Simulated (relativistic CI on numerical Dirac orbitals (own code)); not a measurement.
**Fm2+ (5f12) in a crystal field**

Calculated by Dirac-Coulomb-Breit CI, orbitals from a KLI potential per configuration, QED by a radiative potential, valence Slater integrals scaled by 0.85, one configuration in a parametric crystal field (own radial code).

Field parameters in Wybourne normalisation; cubic f-shell fields have B⁴₄ = √(5/14) B⁴₀ and B⁶₄ = −√(7/2) B⁶₀. The field is a parameter set, without covalency.

S is read from ⟨S²⟩ = S(S + 1).

Powder χT (cm³ K mol⁻¹) by Van Vleck's formula, with temperature-independent terms:

```csv
Field,2 K,5 K,10 K,20 K,50 K,100 K,200 K,300 K
"C2v, B20 = -970, B22 = -320, B40 = -690, B42 = -550, B44 = -760, B60 = 790, B62 = -30, B64 = 680, B66 = 700 cm⁻¹",0.393,0.982,1.95,3.48,5.15,5.86,6.43,6.71
"D3d, B20 = 830, B40 = 1010, B43 = 1150, B60 = 820, B63 = -130, B66 = -450 cm⁻¹",0.24,0.601,1.2,2.37,4.66,5.94,6.62,6.84
"D4h, B20 = 430, B40 = 460, B44 = 1810, B60 = 850, B64 = 1190 cm⁻¹",0.195,0.486,0.973,1.94,4.12,5.4,6.17,6.52
"D4h, B20 = -340, B40 = -1690, B44 = 1830, B60 = 1110, B64 = 1020 cm⁻¹",0.278,0.694,1.38,2.62,4.67,5.71,6.3,6.57
"Oh, B40 = 4020, B60 = 560 cm⁻¹",0.0737,0.184,0.368,0.737,1.84,3.51,5.35,6.03
"Oh, B40 = -970, B60 = 1100 cm⁻¹",0.0799,0.2,0.4,0.799,1.99,3.73,5.5,6.2
```

Q: For Oh, B40 = 4020, B60 = 560 cm⁻¹: what effective moment follows at 300 K?

A: μ_eff = √(8χT) = 6.94 μB. The LS value g√(J(J + 1)) of the free ion's 3H_6 level is 7.56 μB.
